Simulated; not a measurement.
Removal energies from the moscovium ion Mc2+, [Rn] 5f14 6d10 7s2 7p1, by Delta-SCF beside the eigenvalue of the level emptied. All-electron calculation, scalar-relativistic Kohn-Sham, PBE, spin-polarised, spherical densities, finite nucleus; Fermi nuclear charge, rms radius of each element as measured or else 0.836 A^(1/3) + 0.57 fm. Program: a radial shooting solver on a logarithmic mesh with Libxc functionals. Open shells are filled with parallel spins first.

| removed from | final configuration | Delta-SCF (eV) | -eigenvalue (eV) |
|---|---|---|---|
| 7p | [Rn] 5f14 6d10 7s2 | 21.986 | 18.270 |
| 7s | [Rn] 5f14 6d10 7s1 7p1 | 38.822 | 33.832 |
| 6d | [Rn] 5f14 6d9 7s2 7p1 | 44.267 | 37.877 |
| 6p | [Hg] 5f14 6p5 6d10 7s2 7p1 | 109.76 | 102.23 |

Cost: 5 timed runs behind this took 0.29 to 0.41 s of wall time each (median 0.3 s), on one thread (processor not recorded).
